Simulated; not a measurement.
Harmonic frequencies (cm⁻¹) at PBE0-D4/def2-TZVP from the program: 55, 109, 126, 174, 230, 384, 460, 497, 565, 594, 670, 741, 771, 800, 848, 927, 939, 948, 954, 1016, 1068, 1387, 2213, 2216, 2222, 2235, 2242, 2438, 3050, 3107.

Each molecule was computed in one conformer, which needn't be the lowest.

**Question.** Which molecule is it?
A. `F/C=C1\CCS1`
B. `CNBN`
C. `C[C]([GeH3])=[Se]`
D. `[SiH3]C[SiH2][SeH]`

**Answer.** D.

Wall-clock times of runs on species here: PBE0-D4/def2-TZVP vibrational analysis (4 runs), 91 s to 2.6 min each. They ran on 2 to 4 threads of various AMD EPYC, Arm Neoverse and Intel Xeon processors (where recorded), plus one NVIDIA H100 GPU for one of the runs. Some shared hosts and GPUs; development build.
